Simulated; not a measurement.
Reactions of CH4AlF (`F[CH2][AlH2]`).

Program: an electronic-structure code. Geometries: PBE0-D4/def2-TZVP. ΔE: electronic, gas phase. CBS: MP2 limit from def2 TZ/QZ plus the TZ coupled-cluster correction, frozen cores. This one scheme is used for every species. Functionals use def2-TZVPP. Elements past krypton have def2 core potentials. For Br, Ga, Ge, In outer-core shells are correlated without core-valence functions, which leaves a few kJ/mol of doubt a bond. Scalar relativity is left out up to krypton. One conformer a species, not always the lowest. Close contacts that the SMILES don't draw, and that count in the energies: H···Al 1.95 Å in `BN([SiH3])[CH2][AlH2]`.

```json
{"reaction": "`F[CH2][AlH2]` + `[SiH3][O][InH][Br]` → `F[CH2][AlH][Br]` + `[SiH3][O][InH2]`", "CCSD(T)/CBS(def2) (kJ/mol)": "-30"}
{"reaction": "`F[CH2][AlH2]` + `BN[SiH3]` → `BN([SiH3])[CH2][AlH2]` + H–F", "CCSD(T)/CBS(def2) (kJ/mol)": "-63"}
{"reaction": "`F[CH2][AlH2]` + `[SiH3]B([SiH3])[SiH3]` → `[AlH2][B]([SiH3])[SiH3]` + `FC[SiH3]`", "CCSD(T)/CBS(def2) (kJ/mol)": "-5"}
{"reaction": "`F[CH2][AlH2]` + `NCF` → `FCNCF` + `[AlH3]`", "CCSD(T)/CBS(def2) (kJ/mol)": "?"}
{"reaction": "`F[CH2][AlH2]` + `[F][GeH2][GaH2]` → `F[CH2][AlH][F]` + `[GaH2][GeH3]`", "CCSD(T)/CBS(def2) (kJ/mol)": "-145"}
```

Task: Fill in the missing values. (Best estimate.)

Result: the program gave: `F[CH2][AlH2]` + `NCF` → `FCNCF` + `[AlH3]`: +11.6 kJ/mol.

Largest T1 diagnostic: 0.015, for `[SiH3][O][InH2]`.

Wall-clock times of runs on species here (2 to 14 atoms): PBE0-D4/def2-TZVPP single point (16 runs), 0.15 to 5.5 s each; PBE0-D4/def2-TZVP vibrational analysis (13 runs), 1.2 s to 2.6 min each. They ran on 2 to 4 threads of various AMD EPYC, Arm Neoverse and Intel Xeon processors (where recorded). Some hosts were shared, so the times are rough. The program was a development build.
